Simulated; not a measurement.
Cn, configuration [Rn] 5f14 6d10 7s2 (a chosen configuration; the ground configuration is not known).

Method: scalar-relativistic Kohn-Sham, r2SCAN, spin-polarised, spherical densities, finite nucleus; meta-GGA in the generalised Kohn-Sham scheme; Fermi nuclear charge, rms radius 6.07 fm (estimated from 0.836 A^(1/3) + 0.57 fm); computed with a radial shooting solver on a logarithmic mesh with Libxc functionals.

Energy parts (Ry):
part                        energy
total                  -93830.3714
kinetic                124173.8566
electron-nucleus      -250084.0506
Hartree                 33444.0030
exchange-correlation    -1364.1804

Orbitals (lengths in bohr, moments of r in powers of bohr; <r^-3> diverges for s and p1/2):
1s: occ. 2; eigenvalue (Ry) -14136.55; <1/r> 187.1
2s: occ. 2; eigenvalue (Ry) -2880.726; <1/r> 44.20
2p: occ. 6; eigenvalue (Ry) -2164.233; <r^-3> 116200; <1/r> 31.38
3s: occ. 2; eigenvalue (Ry) -773.0334; <1/r> 15.75
3p: occ. 6; eigenvalue (Ry) -581.5027; <r^-3> 30640; <1/r> 12.29
3d: occ. 10; eigenvalue (Ry) -464.8561; <r^-3> 2680; <1/r> 11.04
4s: occ. 2; eigenvalue (Ry) -221.0408; <1/r> 6.872
4p: occ. 6; eigenvalue (Ry) -158.9716; <r^-3> 8909; <1/r> 5.591
4d: occ. 10; eigenvalue (Ry) -114.4055; <r^-3> 735.6; <1/r> 4.995
4f: occ. 14; eigenvalue (Ry) -73.08592; <r^-3> 172.1; <1/r> 4.628
5s: occ. 2; eigenvalue (Ry) -57.03707; <1/r> 3.235
5p: occ. 6; eigenvalue (Ry) -36.55495; <r^-3> 2509; <1/r> 2.650
5d: occ. 10; eigenvalue (Ry) -20.31526; <r^-3> 184.0; <1/r> 2.267
6s: occ. 2; eigenvalue (Ry) -10.10169; <1/r> 1.473
5f: occ. 14; eigenvalue (Ry) -5.41131; <r^-3> 31.41; <1/r> 1.829
6p: occ. 6; eigenvalue (Ry) -4.60026; <r^-3> 494.2; <1/r> 1.125
7s: occ. 2; eigenvalue (Ry) -0.70656; <1/r> 0.5246
6d: occ. 10; eigenvalue (Ry) -0.61789; <r^-3> 19.55; <1/r> 0.7476

The highest occupied level is 6d at -8.407 eV. The electron density at the nucleus is 4.052e+07 e/bohr^3 (large components only). The density falls to 0.001 e/bohr^3 at r = 4.27 bohr.

Cost: the run behind this took 0.37 s (wall time) on one thread (processor not recorded).
